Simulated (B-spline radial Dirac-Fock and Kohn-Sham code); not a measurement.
The computed values come from an atomic code on a B-spline grid: Dirac-Fock energy differences between relaxed states, corrected for Breit and QED terms. Free neutral atoms.

Q: Order these X-ray lines by photon energy, lowest first.
A. Sr Kβ3
B. Pa Lα1
C. Fr Lγ5
D. Pt Lγ3
E. Bi Lγ3
F. Pb Lβ7

A: F (12880.4 eV), B (13287.3 eV), D (13362.9 eV), E (15709.5 eV), A (15821.7 eV), C (16743.8 eV).
